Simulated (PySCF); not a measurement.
C₆H₁₅N, charge +1, doublet, geometry from GFN2-xTB (a state made from the parent by changing its charge; the spin is typed, not shown lowest). Base run: PySCF with DF-TPSS/3-21G.

Here is a job for PySCF.
```python
from pyscf import gto, scf, dft

mol = gto.M(
    atom='''
C     2.045563    1.008764    0.442064
C     1.256660   -0.275514    0.048935
C     1.984165   -0.994684   -1.078785
N    -0.047423    0.093070   -0.337735
C    -1.179430    0.123946    0.501078
C    -2.119003    1.259312    0.118497
C    -1.929888   -1.235781    0.381744
H     2.136311    1.668954   -0.415799
H     1.541179    1.531375    1.249832
H     3.036859    0.712669    0.771406
H     1.194149   -0.898103    0.950435
H     1.451094   -1.902186   -1.354633
H     2.985119   -1.264995   -0.755293
H     2.075201   -0.364324   -1.960861
H    -0.183607    0.360338   -1.307603
H    -0.844128    0.211170    1.542323
H    -2.477374    1.153608   -0.903314
H    -1.611722    2.217427    0.210679
H    -2.981926    1.258728    0.778034
H    -1.273530   -2.056651    0.656302
H    -2.780179   -1.216417    1.056604
H    -2.283881   -1.379340   -0.635161
''',
    basis='3-21g',
    charge=1,
    spin=1,
    verbose=5,
)

mf = dft.UKS(mol)
mf.xc = 'tpss'
mf = mf.density_fit(auxbasis='def2-universal-jkfit')
mf.kernel()
```

Each row names what was changed in the base input (with any setting that the change needs).

| change | ΔE vs base (kcal/mol) | <S^2> | SCF cycles | outcome |
|---|---|---|---|---|
| base | 0.000 | 0.753 | 11 | converged |
| reference = restricted open-shell | 0.578 | 0.750 | 11 | converged |
| charge = 2; multiplicity = 3 | - | - | 16 | not converged |
| charge = 0; multiplicity = 1 | -156.8 | 0.000 | 9 | converged |
| charge = 3; multiplicity = 2 | - | - | 22 | not converged |
| charge = 1; multiplicity = 6; reference = restricted open-shell | - | - | 50 | not converged |
| charge = 2; multiplicity = 1 | 331.4 | 0.000 | 12 | converged |
| charge = 1; multiplicity = 6 | 479.6 | 8.756 | 17 | converged |
| charge = 1; multiplicity = 4 | 237.2 | 3.753 | 20 | converged |

Open shells are given as the SCF converged; they aren't shown to be the lowest states, and a large step between rows can be another state.

All states are at the same geometry, so the differences are vertical. Another spin state of an ion may lie lower. Anions depend strongly on diffuse functions, and one that lies above the neutral species isn't bound at this level. A row whose <S^2> is well above S(S+1) is a mixture of spin states.
